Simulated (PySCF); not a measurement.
Structure problem from calculated spectra and properties.

Formula: C5H14AlN.

- 1H NMR: chemical shifts (computed TMS as zero) by class: 6.36 (1 H), 6.02 (1 H), 5.86 (1 H), 4.24 (2 H), 2.48 (9 H) ppm [GIAO KT2/pcSseg-1]
- Polarisability: 102.8 au [B3LYP/def2-SVPD]
- NMR, other nuclei: isotropic shieldings of nuclei other than C and H, by class: 214 (1 N), 415 (1 Al) ppm [GIAO KT2/pcSseg-1]
- UV, first state: lowest singlet excitation: 5.79 eV (214 nm, f = 0.004) [TDDFT B3LYP/def2-SVPD]
- 13C NMR: chemical shifts (computed TMS as zero) by class: 141.8 (1 C), 133.6 (1 C), 48.8 (3 C) ppm [GIAO KT2/pcSseg-1]
- Rotational structure: rotational constants A, B, C: 3.625, 1.183, 1.108 GHz [PBE0-D3(BJ)/def2-SVP]

The electronic properties come from PySCF, for the isolated species, density fitting. Levels stand in brackets. One conformer (not necessarily the lowest) at the PBE0-D3(BJ)/def2-SVP geometry, without solvent, vibrations or thermal averaging. Each NMR value is the plain mean over a class of atoms that symmetry, rotation or inversion makes alike.

**Question.** What is the compound? Reason from the data.

**Answer.** Numbering: `[CH2:1]=[CH:2][AlH2-:3][N+:4]([CH3:5])([CH3:6])[CH3:7]`. 5 carbons fall into 3 classes; from least to most shielded: alkene CH carbon [C2] (141.8 ppm), terminal =CH2 carbon [C1] (133.6 ppm), N-methyl carbon [C5/C6/C7] (48.8 ppm, 3 C). Hydrogen classes from least to most shielded: 1 H on a terminal =CH2 carbon, C1 (6.36 ppm), 1 H on an alkene CH carbon, C2 (6.02 ppm), 1 H on a terminal =CH2 carbon, C1 (5.86 ppm), 2 H on an aluminium bonded to C, N and 2 H, Al3 (4.24 ppm), 9 H on 3 N-methyl carbons, C5/C6/C7 (2.48 ppm, a mean of values up to 1.0 ppm apart in this geometry). The other shieldings belong to: 214 ppm, nitrogen bonded to Al and 3 C [N4]; 415 ppm, aluminium bonded to C, N and 2 H [Al3]. By its constants the optimised geometry is an asymmetric top. Structure: `C=[CH][AlH2-][N+](C)(C)C`. Computed isomers that give other values at the same levels: `CC[CH2][AlH][N](C)C` (rotational constant A: 4.242 GHz; this holds for the one conformer computed); `C[N@@H+]([AlH3-])C1CCC1` (smallest rotational constant: 1.050 GHz; this holds for the one conformer computed); `C[N+]1(C)CC[CH2][AlH2-]1` (static isotropic polarisability: 97.8 au). The assignments are read from this structure; whether some other isomer fits the data as well wasn't checked.

The values belong to the conformer `[CH2:1]=[CH:2][AlH2-:3][N+:4]([CH3:5])([CH3:6])[CH3:7]`: C1–C2–Al3–N4 178°, C2–Al3–N4–C5 180°.

Wall time of the runs with 21 atoms in the input: KT2/pcSseg-1 NMR shielding, 37 s; PBE0-D3(BJ)/def2-SVP geometry optimisation (3 runs), 63 s to 3.8 min each; TDDFT B3LYP/def2-SVPD (2 runs), 3.8 to 4.4 min each. They ran on one thread of various Arm Neoverse and Intel Xeon processors (where recorded). This isn't a like-for-like benchmark. Some hosts were shared with other jobs, which can slow a run.
